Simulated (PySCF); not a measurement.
Match each property card to its molecule.

Structures:
1. `CC=C=CB(Cl)Cl`
2. `CC[O][In]([O]CC)[O]CC`
3. `N#[C][GeH2][O][SiH3]`
4. `C=C[B@H-]1[NH2+][B@@H-](C)[NH2+]1`
5. `C[O][Ti]([O]C)([O]C(C)C)[O]C(C)C`

Card P (geometry PBE0-D3(BJ)/def2-SVP):
- Rotational constants A, B, C: 3.384, 1.759, 1.194 GHz
- Static isotropic polarisability (CAM-B3LYP/def2-SVPD): 72.1 au
- HOMO energy (CAM-B3LYP/def2-SVPD): -10.30 eV
- Strongest line among the 10 lowest singlet transitions (TDDFT CAM-B3LYP/def2-SVPD): S9 at 8.22 eV (151 nm, f = 0.054)
- Vertical ionisation energy (ΔSCF CAM-B3LYP/def2-SVPD): 11.14 eV
- Lowest singlet excitation (TDDFT CAM-B3LYP/def2-SVPD): 6.66 eV (186 nm, f = 0.000)
- Lowest triplet excitation (Tamm–Dancoff) (TDA CAM-B3LYP/def2-SVPD): 5.80 eV

Card Q (geometry PBE0-D3(BJ)/def2-SVP):
* Rotational constants A, B, C: 3.991, 1.741, 1.593 GHz
* Static isotropic polarisability (CAM-B3LYP/def2-SVPD): 83.0 au
* Vertical ionisation energy (ΔSCF CAM-B3LYP/def2-SVPD): 9.29 eV
* Strongest line among the 10 lowest singlet transitions (TDDFT CAM-B3LYP/def2-SVPD): S1 at 6.71 eV (185 nm, f = 0.127)
* Point group: C1
* Lowest triplet excitation (Tamm–Dancoff) (TDA CAM-B3LYP/def2-SVPD): 4.30 eV
* Lowest singlet excitation (TDDFT CAM-B3LYP/def2-SVPD): 6.71 eV (185 nm, f = 0.127)

Card R (geometry PBE0-D3(BJ)/def2-SVP):
* Rotational constants A, B, C: 3.289, 0.841, 0.700 GHz
* Static isotropic polarisability (B3LYP/def2-SVPD): 97.3 au
* Lowest singlet excitation (TDDFT B3LYP/def2-SVPD): 4.06 eV (306 nm, f = 0.000)
* Dipole moment (B3LYP/def2-SVPD): 2.79 D
* HOMO energy (B3LYP/def2-SVPD): -7.46 eV

Card S (geometry PBE0-D3(BJ)/def2-SVP):
* Rotational constants A, B, C: 0.914, 0.833, 0.480 GHz
* Static isotropic polarisability (CAM-B3LYP/def2-SVPD): 121.2 au
* Dipole moment (CAM-B3LYP/def2-SVPD): 0.58 D
* Point group: C1
* HOMO energy (CAM-B3LYP/def2-SVPD): -9.01 eV
* Strongest line among the 10 lowest singlet transitions (TDDFT CAM-B3LYP/def2-SVPD): S10 at 6.38 eV (194 nm, f = 0.111)

Card T (geometry PBE0-D3(BJ)/def2-SVP):
- Rotational constants A, B, C: 0.675, 0.492, 0.398 GHz
- Static isotropic polarisability (PBE0/def2-SVPD): 158.0 au
- 13C chemical shifts (computed TMS as zero) by class (GIAO B3LYP/pcSseg-1 (pcSseg-2 on Ti)): 79.3 (2 C), 65.9 (2 C), 28.7 (4 C) ppm
- HOMO energy (PBE0/def2-SVPD): -7.45 eV
- Point group: C1
- Lowest singlet excitation (TDDFT PBE0/def2-SVPD): 5.20 eV (238 nm, f = 0.004)
- Lowest triplet excitation (Tamm–Dancoff) (TDA PBE0/def2-SVPD): 4.99 eV

Species are written as SMILES; each is one conformer at its optimised geometry, gas phase (atoms past krypton carry core potentials, spin–orbit coupling is left out); the electronic structure was computed with PySCF and density fitting. NMR classes are plain means over equivalent atoms (diastereotopic ones count apart unless rotation or inversion swaps them), as if these changed places fast.

Task: Which card belongs to which structure?

Result: P = 3, Q = 4, R = 1, S = 2, T = 5. What ties each card to its structure:
- 1 (card R), C4H5BCl2, monoisotopic mass 134.0 u, 7 heavy atoms: an asymmetric top with C = 0.700 GHz; polarisability 97.3 au for 68 electrons; dipole 2.79 D.
- 2 (card S), C6H15InO3, monoisotopic mass 250.0 u, 10 heavy atoms: an asymmetric top with C = 0.480 GHz; polarisability 121.2 au for 124 electrons; dipole 0.58 D.
- 3 (card P), CH5GeNOSi, monoisotopic mass 148.9 u, 5 heavy atoms: an asymmetric top with C = 1.194 GHz; polarisability 72.1 au for 72 electrons.
- 4 (card Q), C3H12B2N2, monoisotopic mass 98.1 u, 7 heavy atoms: an asymmetric top with C = 1.593 GHz, the highest such constant on the cards; polarisability 83.0 au for 54 electrons.
- 5 (card T), C8H20O4Ti, monoisotopic mass 228.1 u, 13 heavy atoms: 8 C in 3 classes; the least shielded carbon (79.3 ppm) is a carbon bonded to 2 C, O and H; an asymmetric top with C = 0.398 GHz, the lowest such constant on the cards; polarisability 158.0 au for 122 electrons.

Wall times: B3LYP/pcSseg-1 Ti:pcSseg-2 NMR shielding (33 atoms), 78 s on 2 threads; TDDFT B3LYP/def2-SVPD (12 atoms), 2 min on one thread; PBE0-D3(BJ)/def2-SVP geometry optimisation (5 runs, 10 to 33 atoms), 39 s to 16 min each on 1 to 2 threads; TDDFT PBE0/def2-SVPD (33 atoms), 3.2 min on 2 threads; TDDFT CAM-B3LYP/def2-SVPD (3 runs, 10 to 25 atoms), 86 s to 10 min each on 1 to 2 threads. They ran on various AMD EPYC, Arm Neoverse and Intel Xeon processors (where recorded). The times give a sense of scale, and aren't a controlled comparison. Some hosts were shared, so the times are rough.
